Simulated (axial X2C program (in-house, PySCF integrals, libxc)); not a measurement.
**Curves of DbN⁺ by EOM-IP-CCSD**

Computed with an in-house all-electron X2C program for linear molecules (integrals from PySCF): two-component X2C with atomic mean-field Coulomb and Gaunt terms, Gaussian nuclei, basis Db dyall-cv3z, N dyall-av3z with contracted cores.

Energies in eV from the lowest point of the lowest state; states are followed by energy order within each Ω. Reference: DbN, 18 electrons correlated in 84 virtual spinors with an MP2 remainder; levels at this size can be off by some tenths of an eV. Masses 268.000 and 14.003 u.

```tsv
R (Å)	(1)Ω=1/2	(2)Ω=1/2	(1)Ω=3/2	(3)Ω=1/2
1.596	0.7165	1.5227	2.6542	2.9865
1.666	0.1964	0.7774	1.5808	1.8850
1.735	0.0000	0.5444	0.9867	1.2750
1.813	0.0385	0.7297	0.7399	1.0212
1.891	0.2997	1.0876	0.8167	1.2112
```

T1 of the reference reaches 0.039 (Lee–Taylor). Curves followed by order can swap character. Number of frozen shells: Db 5 s, 4 p, 3 d, 2 f; N 1 s. Roots with under 60 % one-particle weight at any point are counted in the labels but not shown, and the list ends where the roots sought for some Ω run out; states that need a further excitation are missing and may lie low or lowest. Curves with a minimum but no constants failed the fit check.

Run times: 6 timed runs behind this (inputs of 2 atoms) took 29 s to 6.2 min of wall time each (median 33 s), on one thread of Arm Neoverse N1. The hosts were shared with other jobs.
